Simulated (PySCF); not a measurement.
Method: B3LYP-D3(BJ)/def2-TZVP // B3LYP-D3(BJ)/def2-SVP (PySCF 2.14.0). All species are isolated molecules in the gas phase. B3LYP has the VWN-RPA correlation part, as in Gaussian. 

Reference species: [In(Cl)3(NH3)] (neutral, multiplicity 1).

| Property | Result |
|---|---|
| HOMO–LUMO gap | 6.11 eV |
| S1 oscillator strength | 0.000 |

Changed species: [In(Cl)3(N(CH3)3)] (adduct with N(CH3)3; the reference has adduct with NH3).

**Question.** Give the shifts of the HOMO–LUMO gap and S1 oscillator strength.

**Answer.** the HOMO–LUMO gap rises by 0.06 eV, to 6.17 eV; the S1 oscillator strength stays essentially unchanged.
